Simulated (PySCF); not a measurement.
A geometry optimisation, step by step.

TaCp2(NCS)2, C₁₂H₁₀N₂S₂Ta (doublet state).
Bonds: Ta1–C2, Ta1–C3, Ta1–C4, Ta1–C5, Ta1–C6, Ta1–C12, Ta1–C13, Ta1–C14, Ta1–C15, Ta1–C16, Ta1–N22, Ta1–N25, C2–C3, C2–C6, C3–C4, C4–C5, C5–C6, C12–C13, C12–C16, C13–C14, C14–C15, C15–C16, N22–C23, C23–S24, N25–C26, C26–S27. Hydrogens: H7 on C2; H8 on C3; H9 on C4; H10 on C5; H11 on C6; H17 on C12; H18 on C13; H19 on C14; H20 on C15; H21 on C16.

Method: PySCF 2.14.0, PBE0-D3(BJ)/def2-SVP geometry optimisation, gas phase, def2 core potentials past Kr; unrestricted, density fitting, grid level 1; the optimiser is geomeTRIC in internal coordinates, started from a GFN1-xTB structure with every atom displaced at random (about 0.03 Å). 6 of its 15 geometries are shown. The frame can shift and turn from step to step; on so coarse a grid that alone can change the energy by a few meV, and forces under 0.02 eV/Å are noise.

Step 0: E = -38766.5328 eV, largest atomic force 17.836 eV/Å
```
atom  x, y, z in Å  |  force x, y, z in eV/Å
Ta1     0.141   -0.076    0.028   -1.171   2.223  -0.457
C2     -1.802    0.125    1.372    0.924   0.448   0.719
C3     -0.945    1.151    1.742    4.069   0.374   1.768
C4      0.354    0.527    2.312   -6.144  -2.032  -1.800
C5      0.054   -0.886    2.228    1.795   1.413   2.055
C6     -1.195   -1.102    1.640   -0.523  -2.205   0.537
H7     -2.766    0.284    1.021   -1.918   0.142  -0.882
H8     -1.037    2.238    1.757   -0.423  -0.106  -0.363
H9      1.101    1.041    2.816    1.799   0.894   0.634
H10     0.741   -1.626    2.654   -0.246  -0.147  -0.437
H11    -1.677   -2.094    1.553    0.352   0.490  -0.159
C12    -1.648   -0.588   -1.453   -3.811   2.445   0.872
C13    -0.547   -1.111   -1.970    3.518  -3.086  -1.292
C14     0.358   -0.060   -2.240    3.181  -1.918  -2.330
C15    -0.297    1.110   -2.019   -0.847   4.350  -0.241
C16    -1.554    0.865   -1.494   -0.580  -1.960  -0.116
H17    -2.549   -1.111   -1.206   -0.506  -0.458   0.419
H18    -0.284   -2.175   -2.081   -0.260   0.348   0.004
H19     1.383   -0.183   -2.700   -1.199   0.187   0.660
H20     0.015    2.158   -2.209    0.343  -0.800   0.141
H21    -2.389    1.530   -1.308    0.138   0.365   0.311
N22     1.580    1.339    0.012    3.679   5.034  -0.728
C23     2.331    2.354   -0.123   -4.919  -6.873   1.084
S24     3.297    3.539   -0.203    1.646   2.186  -0.278
N25     1.601   -1.437    0.026   -9.031  11.009   0.768
C26     2.279   -2.276   -0.052   11.285 -13.789  -0.802
S27     3.304   -3.580   -0.082   -1.152   1.466  -0.088
```

Step 3: E = -38769.0653 eV, largest atomic force 0.724 eV/Å
```
atom  x, y, z in Å  |  force x, y, z in eV/Å
Ta1     0.112   -0.047    0.016   -0.302   0.437  -0.139
C2     -1.814    0.142    1.421    0.125  -0.096   0.005
C3     -0.902    1.166    1.800    0.073  -0.029   0.063
C4      0.232    0.527    2.379   -0.015   0.084   0.281
C5      0.030   -0.864    2.350   -0.051  -0.007  -0.019
C6     -1.223   -1.121    1.733    0.068   0.106   0.046
H7     -2.804    0.293    0.994    0.040  -0.004   0.006
H8     -1.027    2.245    1.725   -0.119  -0.030  -0.067
H9      1.098    1.047    2.787    0.054  -0.079  -0.125
H10     0.743   -1.614    2.688   -0.007  -0.018  -0.032
H11    -1.668   -2.104    1.587   -0.007   0.002  -0.051
C12    -1.704   -0.573   -1.512    0.070  -0.171  -0.127
C13    -0.516   -1.142   -2.030    0.055   0.122   0.115
C14     0.365   -0.067   -2.353   -0.033  -0.012  -0.086
C15    -0.308    1.157   -2.082   -0.011  -0.102   0.078
C16    -1.571    0.843   -1.545   -0.131   0.007  -0.133
H17    -2.587   -1.118   -1.182    0.039  -0.034   0.049
H18    -0.277   -2.199   -2.125   -0.085  -0.024  -0.021
H19     1.370   -0.174   -2.756    0.017   0.034   0.045
H20     0.087    2.163   -2.214    0.085  -0.036  -0.007
H21    -2.341    1.553   -1.247    0.084   0.056   0.070
N22     1.594    1.379    0.021   -0.001   0.013   0.019
C23     2.335    2.309   -0.067    0.135   0.138  -0.015
S24     3.309    3.569   -0.199   -0.142  -0.193   0.029
N25     1.578   -1.462    0.011    0.389  -0.610  -0.018
C26     2.357   -2.372   -0.048   -0.426   0.567   0.030
S27     3.381   -3.581   -0.130    0.097  -0.120   0.003
```

Step 6: E = -38769.0963 eV, largest atomic force 0.215 eV/Å
```
atom  x, y, z in Å  |  force x, y, z in eV/Å
Ta1     0.092   -0.031    0.001   -0.127   0.172   0.025
C2     -1.804    0.148    1.421   -0.020  -0.014  -0.009
C3     -0.902    1.179    1.804   -0.004  -0.005  -0.009
C4      0.235    0.548    2.385    0.041  -0.048  -0.037
C5      0.042   -0.845    2.343    0.050  -0.009  -0.021
C6     -1.209   -1.109    1.730    0.014  -0.035  -0.015
H7     -2.794    0.294    0.994   -0.009   0.008   0.010
H8     -1.063    2.251    1.706    0.008   0.003   0.021
H9      1.134    1.050    2.737   -0.014   0.024   0.021
H10     0.764   -1.597    2.655    0.003   0.012   0.017
H11    -1.645   -2.093    1.563    0.000   0.000   0.009
C12    -1.725   -0.576   -1.524   -0.021   0.022   0.009
C13    -0.536   -1.142   -2.036    0.011  -0.042  -0.007
C14     0.340   -0.070   -2.372    0.080  -0.061   0.026
C15    -0.327    1.151   -2.092    0.019   0.014  -0.008
C16    -1.595    0.843   -1.560    0.033  -0.010   0.022
H17    -2.589   -1.134   -1.166   -0.008   0.009  -0.009
H18    -0.317   -2.203   -2.136    0.000   0.002  -0.003
H19     1.353   -0.170   -2.758   -0.002  -0.002  -0.005
H20     0.094    2.147   -2.219   -0.022   0.008  -0.002
H21    -2.335    1.569   -1.224   -0.019  -0.013  -0.008
N22     1.586    1.376    0.015    0.005  -0.012  -0.028
C23     2.367    2.275   -0.039   -0.014  -0.044   0.017
S24     3.396    3.487   -0.113    0.035   0.037  -0.001
N25     1.550   -1.472    0.003   -0.079   0.007  -0.029
C26     2.343   -2.363   -0.029    0.056  -0.036   0.013
S27     3.392   -3.559   -0.067   -0.016   0.013  -0.001
```

Step 8: E = -38769.1014 eV, largest atomic force 0.329 eV/Å
```
atom  x, y, z in Å  |  force x, y, z in eV/Å
Ta1     0.081   -0.017   -0.009   -0.082   0.096   0.043
C2     -1.802    0.154    1.426   -0.008  -0.020   0.009
C3     -0.904    1.190    1.803   -0.016  -0.001  -0.004
C4      0.243    0.566    2.373    0.045  -0.030  -0.005
C5      0.060   -0.827    2.331    0.013   0.002   0.010
C6     -1.195   -1.101    1.727    0.004  -0.001   0.004
H7     -2.801    0.297    1.017    0.012  -0.014  -0.009
H8     -1.076    2.262    1.718    0.013   0.002  -0.002
H9      1.140    1.075    2.721   -0.024   0.020   0.012
H10     0.790   -1.571    2.645   -0.001  -0.006  -0.010
H11    -1.626   -2.088    1.566   -0.001  -0.001   0.005
C12    -1.739   -0.577   -1.529   -0.009  -0.007   0.007
C13    -0.551   -1.146   -2.037    0.005   0.005  -0.030
C14     0.328   -0.076   -2.376    0.016  -0.022   0.013
C15    -0.341    1.148   -2.104    0.007  -0.009  -0.007
C16    -1.609    0.841   -1.569    0.019   0.004   0.010
H17    -2.604   -1.133   -1.169   -0.006   0.011  -0.004
H18    -0.337   -2.209   -2.136    0.017   0.002   0.014
H19     1.342   -0.177   -2.760   -0.004  -0.009  -0.011
H20     0.074    2.144   -2.242   -0.002   0.003   0.009
H21    -2.351    1.565   -1.236   -0.008  -0.001  -0.013
N22     1.592    1.372    0.002    0.003  -0.012  -0.050
C23     2.410    2.238   -0.021   -0.006  -0.047   0.035
S24     3.494    3.402   -0.044    0.025   0.041  -0.011
N25     1.523   -1.476   -0.010   -0.220   0.235  -0.025
C26     2.324   -2.356   -0.026    0.215  -0.249   0.015
S27     3.380   -3.546   -0.038   -0.008   0.011  -0.006
```

Step 11: E = -38769.1040 eV, largest atomic force 0.080 eV/Å
```
atom  x, y, z in Å  |  force x, y, z in eV/Å
Ta1     0.070   -0.003   -0.013   -0.009  -0.013   0.022
C2     -1.798    0.162    1.436    0.000   0.005   0.007
C3     -0.901    1.204    1.805   -0.010  -0.006   0.009
C4      0.253    0.587    2.368   -0.003   0.007  -0.005
C5      0.077   -0.807    2.329    0.001   0.008   0.011
C6     -1.181   -1.088    1.735    0.005  -0.007  -0.001
H7     -2.799    0.298    1.032    0.001  -0.004  -0.006
H8     -1.078    2.276    1.722    0.001   0.000  -0.008
H9      1.144    1.106    2.715    0.001   0.003  -0.004
H10     0.813   -1.547    2.638    0.000  -0.002  -0.004
H11    -1.608   -2.078    1.581    0.002   0.000  -0.001
C12    -1.754   -0.573   -1.530    0.012  -0.001  -0.001
C13    -0.567   -1.148   -2.033   -0.018   0.009  -0.013
C14     0.316   -0.084   -2.379   -0.001   0.011  -0.003
C15    -0.349    1.144   -2.115   -0.002  -0.003  -0.009
C16    -1.618    0.845   -1.578   -0.004   0.003   0.003
H17    -2.623   -1.121   -1.168    0.001  -0.001   0.002
H18    -0.352   -2.212   -2.121    0.003  -0.001   0.007
H19     1.327   -0.193   -2.766    0.000  -0.003   0.001
H20     0.068    2.139   -2.258    0.006  -0.002   0.001
H21    -2.362    1.572   -1.255    0.005   0.004   0.000
N22     1.605    1.360   -0.019    0.013  -0.014  -0.007
C23     2.456    2.196   -0.017    0.004   0.020  -0.003
S24     3.576    3.326   -0.015   -0.010  -0.015   0.001
N25     1.494   -1.480   -0.023    0.063  -0.048   0.003
C26     2.293   -2.366   -0.026   -0.062   0.051  -0.005
S27     3.344   -3.560   -0.026    0.003  -0.004   0.001
```

Step 14: E = -38769.1041 eV, largest atomic force 0.023 eV/Å
```
atom  x, y, z in Å  |  force x, y, z in eV/Å
Ta1     0.071   -0.002   -0.012    0.003  -0.023   0.001
C2     -1.794    0.168    1.439   -0.001  -0.002  -0.002
C3     -0.896    1.210    1.805   -0.001  -0.001   0.002
C4      0.259    0.592    2.366   -0.009   0.012  -0.002
C5      0.081   -0.802    2.332    0.004   0.003  -0.004
C6     -1.179   -1.082    1.740    0.001  -0.003  -0.003
H7     -2.795    0.303    1.033   -0.001   0.002   0.003
H8     -1.070    2.281    1.717   -0.001   0.000   0.000
H9      1.151    1.111    2.711    0.002  -0.001  -0.002
H10     0.815   -1.544    2.639    0.002   0.004   0.004
H11    -1.608   -2.072    1.588    0.002  -0.001   0.001
C12    -1.757   -0.568   -1.525   -0.004   0.010   0.002
C13    -0.574   -1.148   -2.031    0.003   0.002  -0.001
C14     0.313   -0.088   -2.380   -0.002   0.000  -0.002
C15    -0.347    1.143   -2.117    0.000   0.004   0.000
C16    -1.616    0.849   -1.576    0.002   0.004   0.001
H17    -2.627   -1.112   -1.161    0.001  -0.001   0.000
H18    -0.360   -2.212   -2.113   -0.005  -0.001  -0.001
H19     1.323   -0.202   -2.768    0.000  -0.001   0.002
H20     0.074    2.136   -2.261    0.001  -0.001  -0.002
H21    -2.356    1.580   -1.254    0.001   0.000   0.002
N22     1.611    1.354   -0.026    0.006  -0.005   0.002
C23     2.462    2.189   -0.025   -0.007   0.001  -0.002
S24     3.583    3.318   -0.025    0.004   0.001   0.000
N25     1.488   -1.485   -0.023    0.005   0.000   0.003
C26     2.278   -2.379   -0.026   -0.006  -0.001  -0.002
S27     3.317   -3.584   -0.027   -0.001   0.000   0.000
```

Problem. Summarise the path.

Solution. The energy falls by 248.09 kJ/mol from step 0 to step 14; nine tenths of that is first reached at step 2. It falls at every step. The largest force goes from 17.836 to 0.023 eV/Å. Among the bonds Ta1–C5 changes most, from 2.346 to 2.477 Å; the atoms move by 0.121 Å rms after alignment.

Problem. Follow the three bonds and two angles with the largest change from start to end.

Solution. 
| step | E above end (kJ/mol) | largest force (eV/Å) | Ta1–C5 (Å) | C3–C4 (Å) | N25–C26 (Å) | Ta1–C4–H9 (°) | Ta1–C16–H21 (°) |
| --- | --- | --- | --- | --- | --- | --- | --- |
| 0 | 248.09 | 17.836 | 2.346 | 1.550 | 1.082 | 131.2 | 131.2 |
| 1 | 31.65 | 3.495 | 2.437 | 1.453 | 1.166 | 127.0 | 128.1 |
| 2 | 10.54 | 0.703 | 2.456 | 1.423 | 1.188 | 124.1 | 125.6 |
| 3 | 3.74 | 0.724 | 2.474 | 1.425 | 1.199 | 121.1 | 123.1 |
| 4 | 1.80 | 0.729 | 2.480 | 1.424 | 1.200 | 119.2 | 121.5 |
| 5 | 1.06 | 0.315 | 2.481 | 1.425 | 1.196 | 118.3 | 120.7 |
| 6 | 0.75 | 0.215 | 2.480 | 1.425 | 1.193 | 118.0 | 120.5 |
| 7 | 0.51 | 0.283 | 2.478 | 1.425 | 1.190 | 118.1 | 120.4 |
| 8 | 0.26 | 0.329 | 2.476 | 1.424 | 1.190 | 118.4 | 120.5 |
| 9 | 0.09 | 0.176 | 2.475 | 1.424 | 1.191 | 118.7 | 120.6 |
| 10 | 0.02 | 0.044 | 2.475 | 1.425 | 1.192 | 118.9 | 120.7 |
| 11 | 0.00 | 0.080 | 2.476 | 1.425 | 1.193 | 119.0 | 120.8 |
| 12 | 0.00 | 0.086 | 2.477 | 1.425 | 1.193 | 119.0 | 120.8 |
| 13 | 0.00 | 0.036 | 2.477 | 1.425 | 1.193 | 119.0 | 120.8 |
| 14 | 0.00 | 0.023 | 2.477 | 1.425 | 1.193 | 119.0 | 120.8 |

The cost below is that of the whole optimisation. Hardware: Intel Xeon Platinum 8488C, one thread (shared host). Cost: 50 min, 2.5 GiB resident at most.
